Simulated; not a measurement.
C2H3O3Re⁺, that is ReO3(vinyl) with one electron fewer, relaxed as a doublet with UKS r2SCAN-D4/def2-SVP, starting from the r2SCAN-D4/def2-SVP geometry of the neutral singlet. Force threshold 0.02 eV/Å.

In the def2 sets Re takes a core potential; there is no spin–orbit coupling.

Start:

```xyz
9

Re    0.410   -0.829   -1.050
O     2.109   -0.985   -1.197
O    -0.318   -2.189   -0.311
O    -0.314   -0.425   -2.548
C     0.078    0.760    0.201
C    -0.624    0.668    1.344
H     0.506    1.726   -0.108
H    -1.066   -0.274    1.687
H    -0.781    1.548    1.981
```

(1) Estimate the energy that the relaxation releases and the steps that it takes.

(2) Does the start keep its bonding?

(3) Predict the relaxed structure.

## Answers

(1) 0.35 eV, in 14 steps; 22 s on 4 threads of Intel Xeon 6975P-C on a shared host. No frequencies were taken in this run, so the end may be a saddle point.

(2) By distances, no bond broke or formed. The bond that changes most is Re1–C5, from 2.05 to 2.13 Å (atoms count from 1).

(3) 
```xyz
9

Re    0.4234   -0.8355   -1.0715
O     2.0628   -1.0645   -1.4409
O    -0.2621   -2.2186   -0.3601
O    -0.4611   -0.3346   -2.4523
C     0.2398    0.7438    0.3421
C    -0.6699    0.6933    1.3540
H     0.8221    1.6546    0.0913
H    -0.8549   -0.2132    1.9569
H    -1.3002    1.5746    1.5804
```
Bond lengths: 3 × O–Re 1.70 to 1.71 Å; 1 × C–Re 2.13 Å; 1 × C–C 1.36 Å; 3 × C–H 1.10 to 1.11 Å.
